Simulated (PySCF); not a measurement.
A series of related molecules.

All values: PBE0/pcSseg-1 (PySCF) at GFN2-xTB geometries, gas phase, one conformer each.

**Question.** Rank by dipole moment, highest first.
A. `[OH:1][c:2]1[cH:3][cH:4][s:5][c:6]1[SiH2:7][SiH2:8][O:9][SiH3:10]` with H–O1–C2–C3 0°, S5–C6–Si7–Si8 -178°, C6–Si7–Si8–O9 180°
B. `[SiH3:1][O:2][CH2:3][SiH2:4][c:5]1[cH:6][cH:7][cH:8][s:9]1` with Si1–O2–C3–Si4 -70°, O2–C3–Si4–C5 -174°, C3–Si4–C5–C6 -5°
C. `c1cc2c(s1)[SiH2][SiH2]O[SiH2]2`
D. `[CH3:1][O:2][SiH2:3][SiH2:4][c:5]1[cH:6][cH:7][cH:8][s:9]1` with C1–O2–Si3–Si4 -179°, O2–Si3–Si4–C5 179°, Si3–Si4–C5–C6 -105°
E. `[SiH3:1][O:2][SiH2:3][SiH2:4][c:5]1[cH:6][cH:7][cH:8][s:9]1` with Si1–O2–Si3–Si4 -6°, O2–Si3–Si4–C5 22°, Si3–Si4–C5–C6 -99°
F. `[SiH3:1][O:2][SiH2:3][CH2:4][c:5]1[cH:6][cH:7][cH:8][s:9]1` with Si1–O2–Si3–C4 -23°, O2–Si3–C4–C5 46°, Si3–C4–C5–C6 76°

**Answer.** A (2.88 D), B (1.62 D), D (1.21 D), E (1.05 D), C (0.81 D), F (0.62 D).

**Question.** Rank by the lowest Hirshfeld charge on any atom, lowest value first.
A. `[SiH3]S[SiH2][SiH2]c1cccs1`
B. `c1csc([SiH]2[SiH2]O[SiH2]2)c1`
C. `O[SiH2][SiH2]c1cccs1`
D. `[SiH3]OC[SiH2]c1cccs1`

**Answer.** B (-0.332 e), C (-0.310 e), D (-0.226 e), A (-0.194 e).

**Question.** Rank by HOMO energy, highest first.
A. `c12ccsc2[SiH2][SiH2]O[SiH2]1`
B. `Oc1ccsc1[SiH2][SiH2]O[SiH3]`
C. `c1csc([SiH]2[SiH2]O[SiH2]2)c1`

**Answer.** B (-6.58 eV), C (-6.86 eV), A (-7.14 eV).

All values together:

| SMILES | change | formula | μ (D) | HOMO (eV) | LUMO (eV) | lowest IAO charge (e) | highest IAO charge (e) | lowest Hirshfeld charge (e) | highest Hirshfeld charge (e) |
| --- | --- | --- | --- | --- | --- | --- | --- | --- | --- |
| [SiH3]O[SiH2][SiH2]c1cccs1 | parent | C4H10OSSi3 | 1.05 | -6.97 | -0.99 | -0.891 (O) | +0.887 (Si) | -0.305 (O) | +0.375 (Si) |
| [SiH3]O[SiH2]Cc1cccs1 | Si replaced by C | C5H10OSSi2 | 0.62 | -6.47 | -0.39 | -0.889 (O) | +1.035 (Si) | -0.304 (O) | +0.410 (Si) |
| [SiH3]OC[SiH2]c1cccs1 | Si replaced by C | C5H10OSSi2 | 1.62 | -7.09 | -0.85 | -0.638 (O) | +0.872 (Si) | -0.226 (O) | +0.377 (Si) |
| c1csc([SiH]2[SiH2]O[SiH2]2)c1 | ring closed by a new Si-Si bond | C4H8OSSi3 | 2.15 | -6.86 | -1.08 | -0.912 (O) | +0.721 (Si) | -0.332 (O) | +0.313 (Si) |
| CO[SiH2][SiH2]c1cccs1 | Si replaced by C | C5H10OSSi2 | 1.21 | -6.82 | -0.68 | -0.645 (O) | +0.726 (Si) | -0.231 (O) | +0.304 (Si) |
| c1cc2c(s1)[SiH2][SiH2]O[SiH2]2 | ring closed by a new C-Si bond | C4H8OSSi3 | 0.81 | -7.14 | -1.06 | -0.883 (O) | +1.020 (Si) | -0.305 (O) | +0.401 (Si) |
| Oc1ccsc1[SiH2][SiH2]O[SiH3] | H on C replaced by OH | C4H10O2SSi3 | 2.88 | -6.58 | -0.79 | -0.901 (O) | +0.894 (Si) | -0.310 (O) | +0.389 (Si) |
| [SiH3]S[SiH2][SiH2]c1cccs1 | O replaced by S | C4H10S2Si3 | 2.20 | -7.11 | -0.96 | -0.440 (S) | +0.558 (Si) | -0.194 (S) | +0.302 (Si) |
| [SiH3]O[SiH2]O[SiH2]c1cccs1 | O inserted into a Si-Si bond | C4H10O2SSi3 | 0.67 | -7.03 | -0.77 | -0.891 (O) | +1.228 (Si) | -0.305 (O) | +0.467 (Si) |
| O[SiH2][SiH2]c1cccs1 | terminal Si group replaced by H | C4H8OSSi2 | 1.79 | -6.97 | -0.97 | -0.791 (O) | +0.749 (Si) | -0.310 (O) | +0.310 (Si) |

Conformers: `[SiH3:1][O:2][SiH2:3][SiH2:4][c:5]1[cH:6][cH:7][cH:8][s:9]1` with Si1–O2–Si3–Si4 -6°, O2–Si3–Si4–C5 22°, Si3–Si4–C5–C6 -99°; `[SiH3:1][O:2][SiH2:3][CH2:4][c:5]1[cH:6][cH:7][cH:8][s:9]1` with Si1–O2–Si3–C4 -23°, O2–Si3–C4–C5 46°, Si3–C4–C5–C6 76°; `[SiH3:1][O:2][CH2:3][SiH2:4][c:5]1[cH:6][cH:7][cH:8][s:9]1` with Si1–O2–C3–Si4 -70°, O2–C3–Si4–C5 -174°, C3–Si4–C5–C6 -5°; `[cH:1]1[cH:2][s:3][c:4]([SiH:5]2[SiH2:6][O:7][SiH2:8]2)[cH:9]1` with S3–C4–Si5–Si6 136°; `[CH3:1][O:2][SiH2:3][SiH2:4][c:5]1[cH:6][cH:7][cH:8][s:9]1` with C1–O2–Si3–Si4 -179°, O2–Si3–Si4–C5 179°, Si3–Si4–C5–C6 -105°; `[OH:1][c:2]1[cH:3][cH:4][s:5][c:6]1[SiH2:7][SiH2:8][O:9][SiH3:10]` with H–O1–C2–C3 0°, S5–C6–Si7–Si8 -178°, C6–Si7–Si8–O9 180°; `[SiH3:1][S:2][SiH2:3][SiH2:4][c:5]1[cH:6][cH:7][cH:8][s:9]1` with Si1–S2–Si3–Si4 180°, S2–Si3–Si4–C5 180°, Si3–Si4–C5–C6 -6°; `[SiH3:1][O:2][SiH2:3][O:4][SiH2:5][c:6]1[cH:7][cH:8][cH:9][s:10]1` with Si1–O2–Si3–O4 -3°, O2–Si3–O4–Si5 4°, Si3–O4–Si5–C6 130°, O4–Si5–C6–C7 -6°; `[OH:1][SiH2:2][SiH2:3][c:4]1[cH:5][cH:6][cH:7][s:8]1` with H–O1–Si2–Si3 57°, O1–Si2–Si3–C4 -55°, Si2–Si3–C4–C5 100°.

**Question.** Give the shifts from the parent, `[SiH3]O[SiH2][SiH2]c1cccs1`.

**Answer.** 
```json
{"SMILES": "[SiH3]O[SiH2]Cc1cccs1", "change in μ (D)": "-0.43", "change in HOMO (eV)": "+0.50", "change in LUMO (eV)": "+0.60"}
{"SMILES": "[SiH3]OC[SiH2]c1cccs1", "change in μ (D)": "+0.57", "change in HOMO (eV)": "-0.12", "change in LUMO (eV)": "+0.14"}
{"SMILES": "c1csc([SiH]2[SiH2]O[SiH2]2)c1", "change in μ (D)": "+1.10", "change in HOMO (eV)": "+0.11", "change in LUMO (eV)": "-0.09"}
{"SMILES": "CO[SiH2][SiH2]c1cccs1", "change in μ (D)": "+0.16", "change in HOMO (eV)": "+0.15", "change in LUMO (eV)": "+0.31"}
{"SMILES": "c1cc2c(s1)[SiH2][SiH2]O[SiH2]2", "change in μ (D)": "-0.24", "change in HOMO (eV)": "-0.17", "change in LUMO (eV)": "-0.07"}
{"SMILES": "Oc1ccsc1[SiH2][SiH2]O[SiH3]", "change in μ (D)": "+1.83", "change in HOMO (eV)": "+0.39", "change in LUMO (eV)": "+0.20"}
{"SMILES": "[SiH3]S[SiH2][SiH2]c1cccs1", "change in μ (D)": "+1.15", "change in HOMO (eV)": "-0.14", "change in LUMO (eV)": "+0.03"}
{"SMILES": "[SiH3]O[SiH2]O[SiH2]c1cccs1", "change in μ (D)": "-0.38", "change in HOMO (eV)": "-0.06", "change in LUMO (eV)": "+0.22"}
{"SMILES": "O[SiH2][SiH2]c1cccs1", "change in μ (D)": "+0.74", "change in HOMO (eV)": "0.00", "change in LUMO (eV)": "+0.02"}
```

Cost: 10 timed runs behind this (PBE0/pcSseg-1 NMR shielding; inputs of 16 to 20 atoms) took 46 s to 1.9 min of wall time each (median 84 s), on one thread of Arm Neoverse N1 or Arm Neoverse V2. The hosts were shared with other jobs.
